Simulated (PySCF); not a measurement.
Relaxed structures of CH2OSSi, singlet (PBE0-D4/def2-TZVP; forces vanish, vibrations not checked; lower isomers may exist, and structures with a doubtful reference or unclear bonds are left out; Å). Program: PySCF 2.14 with density fitting (its default auxiliary sets; JK sets also for MP2 and CCSD(T)). Basis: def2-TZVPP. Cores are frozen in the correlated methods.

(1) Rank them by CCSD(T) energy, lowest first, and give each one's height above the lowest. Links in brackets join atoms within 1.22 times the sum of their covalent radii (1.1 for two metals). (An estimate is asked for; the value comes from the calculation.)
A.
CH₂OSSi ([OH][C]1[SiH][S]1)
```
6
angstrom
O -0.8145 -2.1021 0.2521
C -0.5092 -0.8519 0.0356
Si 0.6828 0.5770 0.2832
S -1.4478 0.2353 -0.7762
H 1.5093 0.1125 -0.9166
H -0.0937 -2.5267 0.7361
```
B.
CH₂OSSi ([O][S][C][SiH2])
```
6
angstrom
O -1.0081 -2.7380 0.7151
C -0.0042 -0.3940 0.2331
Si 0.1740 1.1542 -0.3874
S 0.0846 -1.7896 0.9489
H 0.8618 1.4109 -1.6674
H -0.3680 2.3414 0.3013
```
C.
CH₂OSSi ([O][C]1[SiH2][S]1)
```
6
angstrom
O -0.6364 -2.0925 0.5322
C -0.4434 -0.9879 0.1644
Si 0.4324 0.6228 -0.0090
S -1.4205 0.1463 -0.9312
H 1.6379 0.7244 -0.8621
H 0.4333 1.5917 1.1101
```

No T1 diagnostic of these runs exceeds 0.023. The restricted Hartree–Fock reference is unstable towards an unrestricted one at one or more of these structures.

## Answers

(1) The calculation gives: C (0.00 kcal/mol), A (26.01 kcal/mol), B (59.88 kcal/mol). Heights count from the lowest.

For scale, one of the runs: CCSD(T)/def2-TZVPP, 174 basis functions, launched by `OMP_NUM_THREADS=2 python run.py`. The run took 4.4 min on 2 CPU threads of an Intel Xeon Platinum 8259CL (shared host), with 1.5 GiB of host memory at its peak.
